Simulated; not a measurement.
A set of 12 reactions (hydrolysis), with CCSD(T)/CBS values in kJ/mol:

```
                                                                  reaction      ΔE
`CC[N](C)[Hf]([Cl])([Cl])[Cl]` + H₂O → `[OH][Hf]([Cl])([Cl])[Cl]` + `CCNC`   -49.6
                 `C[O][GeH]([OH])[F]` + H₂O → `[OH][GeH]([OH])[F]` + CH₃OH     3.7
                                       `CB(O)OCF` + H₂O → `CB(O)O` + `OCF`     8.6
                           `C=C=C(N)[SiH3]` + H₂O → `C=C=C(O)[SiH3]` + NH₃    21.6
                           `N[Si](F)(Cl)Cl` + H₂O → `O[Si](F)(Cl)Cl` + NH₃   -36.9
                                         `BC(=C)C` + H₂O → `BC(=C)O` + CH₄    19.6
                                      `CC[Si]SC` + H₂O → `CC[Si]O` + CH₃SH   -20.9
                                          `NB(F)Br` + H₂O → `NB(O)F` + HBr   -34.0
                                             `FCBCl` + H₂O → `OBCl` + `CF`  -142.1
                                            `COCCO` + H₂O → `OCCO` + CH₃OH    22.4
                  `CC(F)[O][GaH][NH2]` + H₂O → `[NH2][GaH][OH]` + `CC(O)F`     8.0
                             `O=COC[SiH2]Cl` + H₂O → `OC[SiH2]Cl` + `O=CO`    14.4
```

Isolated molecules relaxed with PBE0-D4/def2-TZVP; ΔE leaves out vibrations. CCSD(T)/CBS adds triple-zeta CCSD(T) − MP2 to the extrapolated MP2 energy (def2 sets, frozen cores). This one scheme is used for every species. DFT in def2-TZVPP. B3LYP here is the variant with VWN-RPA as its local correlation; programs differ in this. def2 core potentials past Kr. For Br, Ga, Ge, Hf outer-core shells are correlated without core-valence functions, which leaves a few kJ/mol of doubt a bond. Scalar relativity is left out up to krypton. One conformer a species, not always the lowest.

**Question.** Give the mean, mean absolute and largest difference (level minus CCSD(T)/CBS, kJ/mol) for: PBE-D4, r2SCAN-D4, PBE0-D4, ωB97M-V, B2PLYP, PBE, r2SCAN, B3LYP, CCSD/def2-TZVPP, HF/def2-QZVPP, SCS-MP2/def2-QZVPP, HF/CBS(def2), MP2/CBS(def2), CCSD/CBS(def2). (Best estimate.)

**Answer.** The calculation gave: 
```json
{"level": "PBE-D4", "mean": "-3.4", "mean absolute": "5.6", "largest": "-18.7"}
{"level": "r2SCAN-D4", "mean": "-5.6", "mean absolute": "5.6", "largest": "-18.6"}
{"level": "PBE0-D4", "mean": "-2.9", "mean absolute": "4.1", "largest": "-11.2"}
{"level": "ωB97M-V", "mean": "-5.6", "mean absolute": "5.6", "largest": "-12.4"}
{"level": "B2PLYP", "mean": "-7.6", "mean absolute": "7.6", "largest": "-13.9"}
{"level": "PBE", "mean": "-7.6", "mean absolute": "7.7", "largest": "-21.2"}
{"level": "r2SCAN", "mean": "-6.9", "mean absolute": "6.9", "largest": "-19.3"}
{"level": "B3LYP", "mean": "-11.6", "mean absolute": "11.6", "largest": "-26.1"}
{"level": "CCSD/def2-TZVPP", "mean": "-4.1", "mean absolute": "4.1", "largest": "-11.4"}
{"level": "HF/def2-QZVPP", "mean": "-14.0", "mean absolute": "14.0", "largest": "-40.2"}
{"level": "SCS-MP2/def2-QZVPP", "mean": "-1.7", "mean absolute": "2.1", "largest": "-5.8"}
{"level": "HF/CBS(def2)", "mean": "-14.0", "mean absolute": "14.0", "largest": "-40.2"}
{"level": "MP2/CBS(def2)", "mean": "3.0", "mean absolute": "3.3", "largest": "7.5"}
{"level": "CCSD/CBS(def2)", "mean": "-1.7", "mean absolute": "2.0", "largest": "-6.9"}
```

The largest T1 diagnostic in the set is 0.016, for `O=CO` (customary mark 0.02).

CCSD(T)/CBS is a level of theory with its own doubt, and the functionals carry their triple-zeta basis error, so these figures describe this set and don't rank the functionals.

Wall times of runs on species here (2 to 16 atoms): PBE-D4/def2-TZVPP single point (35 runs), 0.25 to 13 s each on 2 to 4 threads, plus one NVIDIA H100 GPU for 2 of the runs; r2SCAN-D4/def2-TZVPP single point (35 runs), 0.45 to 18 s each on 2 to 4 threads, plus one NVIDIA H100 GPU for 2 of the runs; wB97M-V/def2-TZVPP single point (35 runs), 0.55 s to 2.9 min each on 2 to 4 threads, plus one NVIDIA H100 GPU for 2 of the runs; CCSD(T)/def2-QZVPP single point (11 runs), 1.4 s to 8 min each on 2 to 4 threads, plus one NVIDIA H100 GPU for 2 of the runs; PBE0-D4/def2-TZVP relaxation (35 runs), 0.8 to 92 s each on 2 to 4 threads, plus one NVIDIA H100 GPU for 4 of the runs; PBE0-D4/def2-TZVP vibrational analysis (31 runs), 0.8 s to 6.5 min each on 2 to 4 threads, plus one NVIDIA H100 GPU for 2 of the runs. They ran on various AMD EPYC, Arm Neoverse and Intel Xeon processors (where recorded). Some hosts and some GPUs were shared, and the program was a development build.
